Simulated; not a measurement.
Species: Sb8+. Configuration: [Ar] 3d10 4s2 4p(1/2: 2, 3/2: 3) 4d(3/2: 4, 5/2: 4) (not the ground configuration). All-electron calculation, Dirac Kohn-Sham, BLYP, spin-unpolarised, spherical densities, finite nucleus; Fermi nuclear charge, rms radius 4.6802 fm. Program: a radial shooting solver on a logarithmic mesh with Libxc functionals.

Radial electron density D(r) = 4 pi r^2 rho(r):

```
   r/bohr * D(r) (the largest magnitude, 84.4, reaches the edge; | marks zero)
 0.002114 |   *
 0.002403 |    *
 0.002731 |     *
 0.003104 |      *
 0.003528 |        *
 0.004009 |          *
 0.004557 |            *
 0.005179 |              *
 0.005886 |                 *
  0.00669 |                    *
 0.007543 |                       *
 0.008573 |                           *
 0.009744 |                              *
  0.01107 |                                  *
  0.01259 |                                     *
  0.01431 |                                       *
  0.01626 |                                         *
  0.01848 |                                          *
    0.021 |                                          *
  0.02387 |                                          *
  0.02713 |                                        *
  0.03083 |                                       *
  0.03505 |                                     *
  0.03983 |                                     *
  0.04527 |                                      *
  0.05145 |                                        *
  0.05848 |                                            *
  0.06646 |                                                *
  0.07554 |                                                    *
  0.08585 |                                                      *
  0.09758 |                                                     *
   0.1109 |                                                  *
    0.126 |                                             *
   0.1433 |                                        *
   0.1628 |                                      *
   0.1851 |                                      *
   0.2103 |                                         *
    0.239 |                                            *
   0.2717 |                                            *
   0.3088 |                                        *
   0.3509 |                                *
   0.3989 |                        *
   0.4497 |                 *
   0.5111 |             *
   0.5809 |             *
   0.6603 |              *
   0.7504 |              *
   0.8529 |             *
   0.9694 |          *
    1.102 |       *
    1.252 |    *
    1.423 | *
    1.617 |*
    1.838 *
    2.089 *
    2.375 *
    2.699 *
    3.068 *
```

D(r) has 4 maxima, at r = 0.0200, 0.0879, 0.257, 0.733 bohr, and minima at 0.0392, 0.168, 0.558 bohr, inside which lie 2.03, 11.18, 29.09 electrons.

The run behind this took 0.08 s of wall time on one thread (processor not recorded).
